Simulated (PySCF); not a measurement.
Al(H)2(Me)(AsH3) (CH8AlAs), SMILES [AsH3].[CH3][AlH2] (of its parts, which are bonded in the computed structure), neutral, multiplicity 1. Atoms are numbered in the order given.

```xyz
11

Al     0.7820    -1.3830     0.0000
H      1.6027    -1.2326     1.3707
H      1.6027    -1.2326    -1.3707
C     -0.9307    -2.3644     0.0000
H     -0.7328    -3.4509     0.0000
H     -1.5443    -2.1572    -0.8923
H     -1.5443    -2.1572     0.8923
As    -0.0910     1.1177     0.0000
H     -0.9450     1.6396     1.1331
H     -0.9450     1.6396    -1.1331
H      0.9273     2.2332     0.0000
```
Charge 0, spin multiplicity 1.

Coordinates come from a PBE0-D3(BJ)/def2-SVP optimisation.

The numbers are results of TDA-B3LYP/def2-SVPD run with PySCF, not measurements.

Vertical excitations. The molecule is in vacuum. State labels are in the subgroup Cs.

Computed excitation energies, oscillator strengths and character:
```tsv
state	symmetry	energy (eV)	λ (nm)	f	main pairs
S1	A'	5.89	211	0.009	HOMO→LUMO 95 %
S2	A"	5.98	207	0.001	HOMO−1→LUMO 82 %, HOMO−1→LUMO+1 15 %
S3	A'	6.02	206	0.048	HOMO→LUMO+1 95 %
S4	A"	6.09	204	0.000	HOMO→LUMO+2 72 %, HOMO−1→LUMO+1 20 %
S5	A"	6.10	203	0.005	HOMO−1→LUMO+1 64 %, HOMO→LUMO+2 26 %
S6	A'	6.34	196	0.046	HOMO−1→LUMO+2 88 %
S7	A'	6.73	184	0.035	HOMO→LUMO+3 83 %, HOMO−2→LUMO 14 %
S8	A"	6.88	180	0.036	HOMO−1→LUMO+3 94 %
S9	A'	6.99	177	0.171	HOMO−2→LUMO+1 71 %, HOMO−2→LUMO 21 %
S10	A'	7.06	176	0.229	HOMO−2→LUMO 54 %, HOMO−2→LUMO+1 24 %, HOMO→LUMO+3 10 %
T1	A'	5.67	219	0	HOMO→LUMO 56 %, HOMO→LUMO+1 30 %
T2	A"	5.68	218	0	HOMO−1→LUMO 74 %
T3	A'	5.79	214	0	HOMO→LUMO+1 66 %, HOMO→LUMO 27 %
T4	A'	5.97	208	0	HOMO−1→LUMO+2 85 %
```
Triplets are in the Tamm–Dancoff approximation.
